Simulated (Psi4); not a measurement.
formaldehyde (CH2O), singlet, geometry from GFN2-xTB.

Psi4 was given this input:
```
memory 2 GB

molecule mol {
0 1
O    -0.032196    0.016113    0.669787
C     0.025023   -0.012524   -0.520575
H     0.029493    0.899659   -1.140880
H     0.077933   -0.953423   -1.093972
}

set {
  basis 6-31g*
  reference rks
  scf_type pk
  puream true
  d_convergence 1e-8
  dft_radial_points 99
  dft_spherical_points 590
}

energy('pbe0')
print_variables()
```

### Question
What is the computed dipole moment (Psi4 with PBE0/6-31G*)?

### Answer
2.18 D

### Question
What nuclear repulsion energy does PBE0/6-31G* give?

### Answer
31.5501 Eh

### Question
What is the computed number of basis functions (PBE0/6-31G*)?

### Answer
32

### Question
Give the total energy at the level PBE0/6-31G*.

### Answer
-114.366067 Ha
